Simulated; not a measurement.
Results of a calculation; reference values are marked as such.
Species: At44+. Configuration: [Kr] 4d5 (the NIST ground configuration).

Level of theory: scalar-relativistic Kohn-Sham, r2SCAN, spin-polarised, spherical densities, finite nucleus; open shells are filled with parallel spins first (spin-orbit coupling, left out, can overturn this in heavy ions); meta-GGA in the generalised Kohn-Sham scheme; Fermi nuclear charge, rms radius 5.5391 fm (a radial shooting solver on a logarithmic mesh with Libxc functionals).

Energy parts (hartree):
total: -21587.6547
kinetic: 24825.8421
electron-nucleus: -50788.8185
Hartree: 4702.9837
exchange-correlation: -327.6619

Orbitals (lengths in bohr, moments of r in powers of bohr):
orbital,occ.,eigenvalue (hartree),<r^2>,<r^4>
1s up,1,-3603.280,0.0003253,2.957e-07
1s down,1,-3603.279,0.0003253,2.957e-07
2s up,1,-717.1873,0.004907,0.00004192
2s down,1,-716.8202,0.004905,0.00004190
2p up,3,-621.4745,0.004234,0.00003566
2p down,3,-621.1753,0.004232,0.00003563
3s up,1,-231.3242,0.03088,0.001428
3s down,1,-231.2382,0.03084,0.001423
3p up,3,-203.9502,0.03208,0.001598
3p down,3,-203.8320,0.03203,0.001590
3d up,5,-177.8488,0.02641,0.001200
3d down,5,-177.5884,0.02640,0.001197
4s up,1,-103.6888,0.1261,0.02209
4s down,1,-102.8779,0.1264,0.02223
4p up,3,-93.69243,0.1374,0.02653
4p down,3,-92.89629,0.1378,0.02674
4d up,5,-83.28780,0.1380,0.02774
4d down,0,-82.48039,0.1384,0.02795

The highest occupied level is 4d up at -2266.4 eV. The spin density at the nucleus is -56.0 e/bohr^3 (1s -5.3, 2s -145.6, 3s 42.0, 4s 52.9).

The calculation behind this took 0.14 s on one thread (processor not recorded).
